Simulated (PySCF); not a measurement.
Ga(F)2(OH)(SH2) (F₂GaH₃OS), SMILES S.[Ga]([F])([F])[OH] (of its parts, which are bonded in the computed structure), neutral, multiplicity 1. Atoms are numbered in the order given.

```xyz
8

Ga     0.4257     0.1833    -0.2072
F      0.9970     1.5404     0.7435
F      1.1991    -1.3662     0.1028
O     -0.2641     0.4607    -1.8283
H     -0.1675     1.3702    -2.1288
S     -1.7062    -0.6031     0.9289
H     -2.2398    -0.8235    -0.2954
H     -1.1441    -1.8329     0.9958
```

Coordinates come from a PBE0-D3(BJ)/def2-SVP optimisation. Other conformers were not sampled.

Level of theory: TDA-LC-ωPBE/def2-SVPD run with PySCF 2.14.0.

Vertical excitations. The molecule is in vacuum.

| state | energy (eV) | λ (nm) | f | main pairs |
|---|---|---|---|---|
| S1 | 7.23 | 172 | 0.001 | HOMO→LUMO+1 52 %, HOMO−1→LUMO+1 17 %, HOMO−2→LUMO+1 16 % |
| S2 | 7.42 | 167 | 0.106 | HOMO→LUMO 58 %, HOMO→LUMO+2 12 % |
| S3 | 8.14 | 152 | 0.067 | HOMO−1→LUMO 42 %, HOMO→LUMO 17 %, HOMO→LUMO+2 16 % |
| S4 | 8.33 | 149 | 0.085 | HOMO−2→LUMO 33 %, HOMO−1→LUMO 17 %, HOMO→LUMO+2 13 %, HOMO−1→LUMO+2 11 % |
| S5 | 8.80 | 141 | 0.328 | HOMO→LUMO+3 47 %, HOMO−2→LUMO 18 % |
| S6 | 9.03 | 137 | 0.032 | HOMO−3→LUMO 51 %, HOMO−3→LUMO+2 14 % |
| S7 | 9.09 | 136 | 0.018 | HOMO−4→LUMO 52 %, HOMO−4→LUMO+2 16 % |
| S8 | 9.23 | 134 | 0.082 | HOMO→LUMO+3 12 %, HOMO−1→LUMO+3 10 %, HOMO→LUMO+7 9 %, HOMO−6→LUMO 7 % |
| S9 | 9.33 | 133 | 0.014 | HOMO−1→LUMO+1 33 %, HOMO→LUMO+1 29 %, HOMO−2→LUMO+1 7 % |
| S10 | 9.41 | 132 | 0.069 | HOMO−5→LUMO 41 %, HOMO−5→LUMO+2 12 %, HOMO−1→LUMO+3 7 % |
| T1 | 6.68 | 186 | 0 | HOMO→LUMO+1 47 %, HOMO−1→LUMO+1 18 %, HOMO−2→LUMO+1 18 % |
| T2 | 6.81 | 182 | 0 | HOMO→LUMO 49 %, HOMO→LUMO+2 17 % |
| T3 | 7.26 | 171 | 0 | HOMO→LUMO+3 27 %, HOMO−1→LUMO+2 12 %, HOMO−1→LUMO+3 10 %, HOMO→LUMO+2 10 % |
| T4 | 7.49 | 165 | 0 | HOMO−1→LUMO 46 %, HOMO−2→LUMO+2 9 %, HOMO−1→LUMO+2 8 % |
Triplets are in the Tamm–Dancoff approximation.
